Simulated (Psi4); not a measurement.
Input for Psi4:
```
memory 2 GB

molecule {
0 3
C     1.75459894    0.26377965   -0.67660968
C     0.65006782   -0.06047826    0.17782132
C    -0.68699479    0.05653341   -0.16793300
C    -1.72770442   -0.25764166    0.66056493
H     2.19484393    1.24621075   -0.67237424
H     2.20858178   -0.47942751   -1.30949762
H     0.87209543   -0.42840088    1.17912116
H    -0.91126285    0.42192830   -1.16243482
H    -2.74878768   -0.14912379    0.34462915
H    -1.55527588   -0.62434574    1.65749488
}

set {
  basis sto-3g
  reference uhf
  stability_analysis follow
  scf_type pk
}

energy('scf')
print_variables()
```

**Question.** What does this run give for the <S^2>, dipole moment, nuclear repulsion energy, total energy, number of basis functions?

**Answer.** 
```json
{
  "<S^2>": "2.294",
  "dipole_moment": "0.08 D",
  "nuclear_repulsion_energy": "102.9425 Eh",
  "total_energy": "-152.9880 Eh",
  "number_of_basis_functions": "26"
}
```

These values belong to the state on which the SCF converged, which isn't shown to be the lowest.
